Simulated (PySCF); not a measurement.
Atom-mapped SMILES (the numbers label the heavy atoms): `[F:1][C:2]([F:3])([F:4])[Se:5][SiH3:6]`. Hydrogens are named by the atom that carries them.

Geometry: PBE0-D3(BJ)/def2-SVP; GIAO shifts from PySCF 2.14, gas phase, non-relativistic, averaged over equivalent atoms.

At PBE0/6-31G (82 basis functions, 8.9 s wall time on 1 thread of an Intel Xeon Platinum 8488C, shared host):
```json
{"atoms": "F1/F3/F4", "δ (ppm)": "-43.2"}
{"atoms": "C2", "δ (ppm)": "141.6"}
{"atoms": "Se5", "δ (ppm)": "171.4"}
{"atoms": "Si6", "δ (ppm)": "-29.9"}
{"atoms": "H(Si6)", "δ (ppm)": "4.26"}
```

References, each an isolated molecule treated in the same way: ¹⁹F (177.36 ppm) vs CFCl3; TMS for ¹³C (199.54 ppm), ²⁹Si (444.75 ppm), ¹H (32.61 ppm); ⁷⁷Se (1987.38 ppm) against Me2Se.

Estimate the result of repeating the calculation with KT3/pcSseg-2.

Answers


```tsv
atoms	δ at KT3/pcSseg-2	change
F1/F3/F4	-47.8	-4.6
C2	145.4	+3.8
Se5	66.0	-105.4
Si6	-55.8	-25.9
H(Si6)	4.72	+0.46
```

References, each an isolated molecule treated in the same way: ¹⁹F (σref 146.91) vs CFCl3; TMS for ¹³C (σref 181.31), ²⁹Si (σref 358.24), ¹H (σref 31.35); Me2Se for ⁷⁷Se (σref 1700.49).

The largest change is at Se5 (selenium bonded to C, Si). Cost: 292 basis functions, 50 s wall time on 1 thread of an Intel Xeon Platinum 8488C, shared host.

Relativistic effects, spin–orbit coupling among them, are left out; they matter for Se and for the light atoms bonded to it. Unscaled 19F shifts against computed CFCl3 carry errors that often reach 10 to 50 ppm.
